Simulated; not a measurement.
Z-matrix (Å, degrees):
```
Si
O 1 1.6630
Si 2 1.6571 1 147.96
O 3 1.6610 2 110.01 1 -61.47
Si 4 1.6598 3 147.61 2 59.94
O 5 1.6608 4 109.92 3 -60.13
Si 6 1.6608 5 147.14 4 61.91
O 7 1.6573 6 110.05 5 -60.07
O 5 1.6609 4 109.82 3 60.77
Si 9 1.6603 5 148.08 4 -59.43
O 10 1.6606 9 109.88 5 59.79
O 10 1.6606 9 109.86 5 -61.09
Si 12 1.6606 10 147.75 9 57.77
O 13 1.6598 12 109.84 10 61.35
Si 14 1.6605 13 149.43 12 -54.90
O 15 1.6597 14 109.89 13 -66.07
Si 11 1.6611 10 147.10 9 -61.36
O 17 1.6596 11 109.82 10 61.37
O 17 1.6611 18 109.99 3 60.81
O 13 1.6612 14 109.89 15 66.03
H 10 1.4799 9 109.13 5 179.34
H 5 1.4799 4 109.14 3 -179.69
H 17 1.4800 18 109.15 3 -179.60
H 13 1.4800 14 109.19 15 -174.49
H 3 1.4802 2 109.29 1 178.83
H 15 1.4804 16 109.00 1 175.30
H 7 1.4805 8 109.27 1 174.75
C 1 1.8651 2 109.37 3 178.83
H 28 1.1102 1 107.40 2 56.01
H 28 1.1112 29 107.52 1 -115.00
C 28 1.5018 29 111.69 30 -122.80
C 31 1.3448 28 125.36 29 -16.74
H 32 1.1008 31 121.36 28 -177.70
H 32 1.1025 33 117.14 31 180.00
H 31 1.1049 32 118.88 33 -0.72
```
Charge 0, spin multiplicity 1.

Problem. Give the HOMO–LUMO gap, HOMO, total energy, dipole moment and LUMO at the level PBE0-D3(BJ)/def2-SVP // PBE-D3(BJ)/def2-SVP.

Solution. 
```yaml
HOMO–LUMO gap: 7.46 eV
HOMO: -7.25 eV
total_energy: -3337.8624 Ha
dipole_moment: 0.71 D
LUMO: 0.21 eV
```
